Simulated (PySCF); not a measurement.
**Dipole moment and polarisability of cis-Zr(NHMe2)2F4**

Compound: cis-Zr(NHMe2)2F4, C₄H₁₄F₄N₂Zr (singlet state).
Geometry (PBE0-D3(BJ)/def2-SVP, Å), atoms numbered from 1 in this order:
```xyz
25
C4H14F4N2Zr angstrom
Zr    -0.6631    0.0143   -0.6485
N     -1.1561    0.0060    1.7791
C     -1.8837   -1.2025    2.1667
C     -1.8707    1.2208    2.1726
H     -0.2531    0.0010    2.2559
H     -1.2980   -2.0886    1.8940
H     -2.8302   -1.2327    1.6083
H     -2.1113   -1.2196    3.2474
H     -2.1002    1.2337    3.2530
H     -1.2717    2.1011    1.9094
H     -2.8135    1.2681    1.6096
F     -0.6446    0.0306   -2.5840
N      1.7569   -0.0272   -1.1804
C      2.1723    1.1926   -1.8734
C      2.1030   -1.2283   -1.9413
H      2.2474   -0.0673   -0.2856
H      1.9311    2.0671   -1.2570
H      1.6058    1.2693   -2.8122
H      3.2510    1.1860   -2.1107
H      3.1778   -1.2620   -2.1938
H      1.8285   -2.1202   -1.3651
H      1.5207   -1.2296   -2.8735
F     -2.5981    0.0468   -0.6028
F     -0.0799    1.7842   -0.0856
F     -0.1303   -1.7798   -0.1113
```

Level: CAM-B3LYP/def2-SVPD (PySCF), static field, nuclei fixed, core orbitals frozen in the response. The polarisability tensor in these axes (au):

```
x   106.90   0.01 -12.65
y     0.01 101.95   0.24
z   -12.65   0.24 107.29
```

Q: What are the eigenvalues, a third of the trace, and Δα (Δα² = ½Σ(αi − αj)² over the three pairs)?

A: Principal values 94.44, 101.95 and 119.75 au; mean 105.38 au = 15.62 Å³ = 17.38 × 10⁻⁴⁰ C²·m²/J; Δα = 22.51 au (21 % of the mean).

Q: What is the dipole moment, and where does it point?

A: (3.97, -0.11, 3.91) D, 5.58 D in size, pointing from the negative to the positive side. Measured along this direction, the outermost atoms are F23 and F12 at the negative end and H16 and H5 at the positive end.

Q: Find the Langevin capture rate constant for H3+ (3.023 u) meeting this molecule (256.014 u), k = 2.342 × 10⁻⁹ cm³/s × √(α in Å³ / reduced mass in u).

A: The reduced mass is 2.99 u, so k = 5.35 × 10⁻⁹ cm³/s. The formula leaves out the permanent dipole, which adds to the capture rate.

Q: Form Σ f/ω² (atomic units) for the 10 lowest TDDFT singlets, given as eV and f, and set it beside the mean polarisability, which is this sum over all singlets: 6.96, 0.0003; 6.98, 0.0007; 7.31, 0.0025; 7.33, 0.0052; 7.38, 0.0000; 7.44, 0.0143; 8.46, 0.1215; 8.47, 0.0036; 8.47, 0.0057; 8.48, 0.0576.

A: They add up to 2.26 au, 2.1 % of the 105.38 au; the largest single term is 1.26 au, from the state at 8.46 eV. Terms in order: 0.01, 0.01, 0.04, 0.07, 0.00, 0.19, 1.26, 0.04, 0.06, 0.59 au. Higher excitations give the rest. The strengths listed sum to 0.212.

Q: Directions of the eigenvectors, and the extent of the frame along each?

A: Largest value along (-0.70, 0.01, 0.71), where the nuclei span 7.61 Å; middle along (0.02, 1.00, 0.01), 4.20 Å; least along (0.71, -0.02, 0.70), 3.68 Å. The response follows the extents in order.

Q: Refractivity n − 1 of an ideal gas of it at 350 K and 1 atm, from the electronic α?

A: N = p/kT = 2.0968 × 10¹⁹ cm⁻³, so n − 1 = 2π × N × 15.62 × 10⁻²⁴ cm³ = 2057 × 10⁻⁶ at long wavelengths.

Geometry: PBE0-D3(BJ)/def2-SVP; no solvent, vibrations or thermal averaging. Atoms past krypton carry effective core potentials; spin–orbit coupling is left out.

Timing: the TDDFT CAM-B3LYP/def2-SVPD run behind this (25 atoms in its input) needed 6.8 min on 2 threads of AMD EPYC, with a peak memory of 3.1 GiB. The host was shared with other jobs.
